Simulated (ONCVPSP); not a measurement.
Scattering properties, ONCV potential for Cf (Z = 98)

```json
{
 "Element": "californium (Cf)",
 "Generator": "ONCVPSP 4.0.1",
 "Type": "optimised norm-conserving Vanderbilt (ONCV)",
 "Functional": "PBE",
 "Relativity": "scalar-relativistic",
 "Frozen core": "[Xe] 4f14 5d10",
 "Valence charge": "20",
 "Reference configuration": "5f10 6s2 6p6 7s2",
 "Partial waves": "6s+7s: rc 1.65 bohr, ncon 4, nbas 9, qcut 5.7 1/bohr, 2 projectors; 6p: rc 2.05 bohr, ncon 4, nbas 9, qcut 6.3 1/bohr, 2 projectors, debl 1.2 Ha; d scattering state at 0.03 Ha: rc 1.70 bohr, ncon 4, nbas 7, qcut 5.9 1/bohr, 3 projectors, debl 3.9 Ha; 5f: rc 1.05 bohr, ncon 4, nbas 8, qcut 10.2 1/bohr, 3 projectors, debl 1.1 Ha",
 "Local potential": "polynomial inside 1.00 bohr (lpopt 5, dvloc0 4 Ha)",
 "Core correction": "Teter function, fcfact 2.75, rcfact 1.5"
}
```

In the d channel the program set the typed energies aside and used 0.050, 3.950, 7.850 Ha.

The phase is arctan(r·R′/R) of the radial function R(r), unwrapped; energies in Ha, scanned from -4 to 5 Ha. A pole is an energy at which the radial function vanishes at the test radius. The pseudo phase is shifted by a multiple of π to meet the all-electron one at the reference energy, and phase errors are pseudo minus all-electron; the curves can meet again beyond the range given. Levels narrower than the energy grid can be missing from the lists of poles.

Question: For each channel, where are the poles, and over which energies does the pseudopotential scatter like the atom?

Answer:

| channel | radius (bohr) | reference energy (Ha) | poles, all-electron | poles, pseudo | unbroken range about the reference energy with phases within 0.05 rad | phase error 1 Ha above the reference energy (rad) |
| --- | --- | --- | --- | --- | --- | --- |
| s | 1.67 | -0.15 | -0.78 | -0.78 | below 3.6 | -0.000 |
| p | 2.09 | -0.89 | -0.10 | -1.58, -0.10 | above -1.6 | +0.000 |
| d | 1.72 | 0.05 | 4.04 | -2.52, 4.04 | above -2.2 | +0.000 |
| f | 1.07 | -0.15 | 4.03 | 4.03 | the whole range | -0.000 |

Note: ghosts flagged at negative energy: s at -289.8 eV, p at -43.0 eV, d at -68.9 eV, f at -203.5 eV; GHOST(+) flagged for d at 387.5 eV. A true bound ghost makes a file unfit for plane-wave use.

Phases in the f channel:

```json
{"E (Ha)": "-3.98", "all-electron": "0.899", "pseudo": "0.899"}
{"E (Ha)": "-3.50", "all-electron": "0.792", "pseudo": "0.792"}
{"E (Ha)": "-3.02", "all-electron": "0.644", "pseudo": "0.644"}
{"E (Ha)": "-2.54", "all-electron": "0.434", "pseudo": "0.434"}
{"E (Ha)": "-2.06", "all-electron": "0.144", "pseudo": "0.144"}
{"E (Ha)": "-1.58", "all-electron": "-0.207", "pseudo": "-0.207"}
{"E (Ha)": "-1.10", "all-electron": "-0.550", "pseudo": "-0.550"}
{"E (Ha)": "-0.62", "all-electron": "-0.823", "pseudo": "-0.823"}
{"E (Ha)": "-0.14", "all-electron": "-1.019", "pseudo": "-1.019"}
{"E (Ha)": "0.34", "all-electron": "-1.159", "pseudo": "-1.159"}
{"E (Ha)": "0.82", "all-electron": "-1.260", "pseudo": "-1.260"}
{"E (Ha)": "1.30", "all-electron": "-1.337", "pseudo": "-1.337"}
{"E (Ha)": "1.78", "all-electron": "-1.396", "pseudo": "-1.396"}
{"E (Ha)": "2.26", "all-electron": "-1.445", "pseudo": "-1.445"}
{"E (Ha)": "2.74", "all-electron": "-1.485", "pseudo": "-1.485"}
{"E (Ha)": "3.22", "all-electron": "-1.520", "pseudo": "-1.520"}
{"E (Ha)": "3.70", "all-electron": "-1.551", "pseudo": "-1.551"}
{"E (Ha)": "4.18", "all-electron": "-1.579", "pseudo": "-1.579"}
{"E (Ha)": "4.66", "all-electron": "-1.605", "pseudo": "-1.605"}
```

The ONCVPSP run behind this took 6.9 s of wall time on one thread (processor not recorded).
